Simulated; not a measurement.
Dispersion coefficients C6 (hartree bohr^6) between ground-configuration atoms and ions, from the Casimir-Polder integral (3/pi) of alpha_A(iw) alpha_B(iw). All-electron calculation, scalar-relativistic Kohn-Sham, LB94 model potential, spin-polarised, spherical densities, finite nucleus; open shells are filled with parallel spins first (spin-orbit coupling, left out, can overturn this in heavy ions); Fermi nuclear charge, rms radius of each element as measured or else 0.836 A^(1/3) + 0.57 fm. Program: a radial shooting solver on a logarithmic mesh with Libxc functionals. Response by self-consistent Sternheimer equations with the Hartree and adiabatic LDA kernel, the relativistic mass of each level held fixed and spin-orbit coupling left out. For heavy and open-shell atoms this level of theory can miss by tens of per cent.

C6,Es,Es+,Es2+,Es3+,Es4+,Es5+,Es6+
Es,1052,,,,,,
Es+,563.2,314.0,,,,,
Es2+,220.6,135.4,71.15,,,,
Es3+,174.1,109.1,59.51,50.12,,,
Es4+,143.9,91.37,51.08,43.23,37.41,,
Es5+,122.3,78.41,44.60,37.88,32.87,28.94,
Es6+,106.1,68.46,39.45,33.60,29.22,25.77,22.98

Static polarisabilities (bohr^3): Es ([Rn] 5f11 7s2) 83.33, Es+ ([Rn] 5f11 7s1) 37.51, Es2+ ([Rn] 5f11) 9.796, Es3+ ([Rn] 5f10) 7.066, Es4+ ([Rn] 5f9) 5.568, Es5+ ([Rn] 5f8) 4.593, Es6+ ([Rn] 5f7) 3.898. The combination rule 2 Ca Cb / ((alpha_b/alpha_a) Ca + (alpha_a/alpha_b) Cb) gives 155.0 for Es3+-Es, against 174.1 from the integral.

Run times: 7 timed runs behind this took 2.1 to 2.5 s of wall time each (median 2.2 s), on one thread (processor not recorded).
